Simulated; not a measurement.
Species: the francium ion Fr2+. Configuration: [Hg] 6p5.

Calculated with a radial shooting solver on a logarithmic mesh with Libxc functionals: scalar-relativistic Kohn-Sham, LDA (Slater exchange, Perdew-Wang correlation), spin-unpolarised, spherical densities, finite nucleus; Fermi nuclear charge, rms radius 5.6951 fm.

Energy parts (eV):
| part | energy |
|---|---|
| total | -659466.99 |
| kinetic | 758348.80 |
| electron-nucleus | -1654771.54 |
| Hartree | 248244.63 |
| exchange-correlation | -11288.88 |

Orbitals (lengths in bohr, moments of r in powers of bohr; r(max) is where P^2 peaks; r(90%) holds 90 % of the orbital's charge):
orbital  occ.  eigenvalue (eV)  r(90%)      <r>    r(max)       <r^4>
1s          2        -101248.5  0.0273  0.01481  0.008963   2.630e-07
2s          2        -18539.27  0.0970  0.06226   0.05257  0.00003698
2p          6        -15688.74  0.0935  0.05720   0.04427  0.00003197
3s          2        -4585.312   0.236   0.1606    0.1484    0.001314
3p          6        -3781.555   0.245   0.1636    0.1498    0.001508
3d         10        -3020.438   0.230   0.1484    0.1221    0.001159
4s          2        -1120.814   0.502   0.3505    0.3318     0.02756
4p          6        -857.5355   0.543   0.3754    0.3521     0.03750
4d         10        -571.5507   0.581   0.3916    0.3562     0.04848
4f         14        -260.8783   0.622   0.3972    0.3138     0.06422
5s          2        -237.9506    1.06   0.7494    0.7034      0.5584
5p          6        -159.8331    1.21   0.8470    0.7820      0.9420
5d         10         -73.8810    1.52    1.033    0.9072       2.315
6s          2         -44.1520    2.47    1.731     1.567       16.28
6p          5         -27.0456    3.10    2.145     1.897       39.75

The highest occupied level is 6p at -27.046 eV. Summed over all electrons, <r^2> = 56.97 bohr^2, which gives a Langevin (diamagnetic) susceptibility term of -45.1 x 10^-6 cm^3/mol. The density falls to 0.001 e/bohr^3 at r = 3.97 bohr.

Run time: the calculation behind this took 0.16 s on one thread (processor not recorded).
